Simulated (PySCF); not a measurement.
Cl₂Pb, charge +1, doublet, geometry from GFN2-xTB (such geometries of metal compounds can be far from the true shape) (a state made from the parent by changing its charge; the spin is typed, not shown lowest) (core potentials on Pb).

Input for PySCF:
```python
from pyscf import gto, scf, dft

mol = gto.M(
    atom='''
Pb    0.010156   -0.015659    0.634723
Cl    0.889491    1.051078   -1.520427
Cl   -0.938478   -0.975544   -1.541178
''',
    basis='def2-svp',
    ecp={'Pb': 'def2-svp'},
    charge=1,
    spin=1,
    verbose=4,
)

mf = dft.UKS(mol)
mf.xc = 'pbe0'
mf.kernel()
```

Problem. What does this run give for the Mulliken (on the basis functions themselves) charges in atom order, HOMO energy, nuclear repulsion energy, number of basis functions, <S^2>, total energy?

Solution. 
```json
{
  "Mulliken (on the basis functions themselves) charges in atom order": "Pb1 1.09, Cl2 -0.04, Cl3 -0.04",
  "HOMO energy": "-14.09 eV",
  "nuclear_repulsion_energy": "210.6261 Eh",
  "number_of_basis_functions": "62",
  "<S^2>": "0.755",
  "total_energy": "-1112.4357 Eh"
}
```

These values belong to the state on which the SCF converged, which isn't shown to be the lowest.
